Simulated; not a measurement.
Reaction (redistribution): `CBBC` + `COB(Cl)Cl` → `CBBOC` + `CB(Cl)Cl`

Calculated with an electronic-structure code (gas phase, PBE0-D4/def2-TZVP geometries, no zero-point term in ΔE). CCSD(T)/CBS is the MP2 limit (def2-TZVPP, def2-QZVPP) plus CCSD(T) − MP2 in def2-TZVPP, frozen cores. DFT in def2-TZVPP. B3LYP here is the variant with VWN-RPA as its local correlation; programs differ in this. HSE06 is defined as in plane-wave codes. Each species was taken in one conformer, which may not be the lowest.

| level | ΔE (kJ/mol) | difference from CCSD(T)/CBS |
| --- | --- | --- |
| LDA (SPW92) | -3.9 | 1.9 |
| BLYP-D4 | -4.4 | 1.4 |
| r2SCAN-D4 | -1.6 | 4.2 |
| B97M-V | 0.3 | 6.1 |
| PBE0-D4 | -3.4 | 2.4 |
| r2SCANh-D4 | -1.5 | 4.3 |
| r2SCAN0-D4 | -1.4 | 4.4 |
| BHLYP-D4 | -2.0 | 3.8 |
| CAM-B3LYP-D4 | -3.4 | 2.4 |
| ωB97X-V | -4.3 | 1.5 |
| B2PLYP | -4.4 | 1.4 |
| PBE-QIDH | -3.8 | 2.0 |
| PBE | -4.5 | 1.3 |
| revPBE | -4.5 | 1.3 |
| BLYP | -4.1 | 1.7 |
| r2SCAN | -1.5 | 4.3 |
| PBE0 | -3.1 | 2.7 |
| B3LYP | -3.0 | 2.8 |
| r2SCANh | -1.4 | 4.4 |
| r2SCAN0 | -1.3 | 4.5 |
| HSE06 | -3.2 | 2.6 |
| BHLYP | -1.7 | 4.1 |
| CAM-B3LYP | -3.1 | 2.7 |
| LC-ωPBE | -3.4 | 2.4 |
| RPA@PBE/def2-TZVPP | -11.0 | -5.2 |
| HF/def2-SVP | 1.2 | 7.0 |
| MP2/def2-SVP | -6.3 | -0.5 |
| CCSD/def2-SVP | -7.2 | -1.4 |
| CCSD(T)/def2-SVP | -8.9 | -3.1 |
| HF/def2-TZVPP | -0.3 | 5.5 |
| MP2/def2-TZVPP | -6.2 | -0.4 |
| SCS-MP2/def2-TZVPP | -6.4 | -0.6 |
| CCSD/def2-TZVPP | -5.8 | 0.0 |
| CCSD(T)/def2-TZVPP | -7.0 | -1.2 |
| HF/def2-QZVPP | -0.1 | 5.7 |
| MP2/def2-QZVPP | -5.4 | 0.4 |
| SCS-MP2/def2-QZVPP | -5.6 | 0.2 |
| HF/CBS(def2) | 0.0 | 5.8 |
| MP2/CBS(def2) | -4.9 | 0.9 |
| CCSD/CBS(def2) | -4.5 | 1.3 |
| CCSD(T)/CBS | -5.8 | 0 |

Largest T1 diagnostic among the species: 0.013.

At CCSD(T), def2-SVP lies −3.1 kJ/mol from the extrapolated value and def2-TZVPP −1.2 kJ/mol. Leaving LDA and LC-ωPBE aside and taking each functional with its dispersion term where it has one, the values, not all of them listed here, spread over 5.1 kJ/mol, from PBE-D4 to B97M-V. In def2-TZVPP, CCSD(T) changes the Hartree–Fock value by −6.7 kJ/mol (the triples alone add −1.2 kJ/mol) and MP2 changes it by −5.9 kJ/mol.

CCSD(T)/CBS has its own doubt, a few kJ/mol and more with outer-core shells, so smaller differences from it don't rank the levels.

Wall times of runs on species here (7 to 13 atoms): BLYP-D4/def2-TZVPP single point (4 runs), 1.1 to 2.7 s each; PBE0-D4/def2-TZVPP single point (4 runs), 1.6 to 4.5 s each; CCSD(T)/def2-SVP single point (4 runs), 1.1 to 6.5 s each; r2SCAN-D4/def2-TZVPP single point (4 runs), 2.9 to 7.5 s each; MP2/def2-QZVPP single point (4 runs), 11 to 28 s each; CCSD(T)/def2-TZVPP single point (4 runs), 28 s to 7 min each. They ran on 2 to 4 threads of Arm Neoverse V1 (where recorded). Some hosts were shared, so the times are rough. The program was a development build.
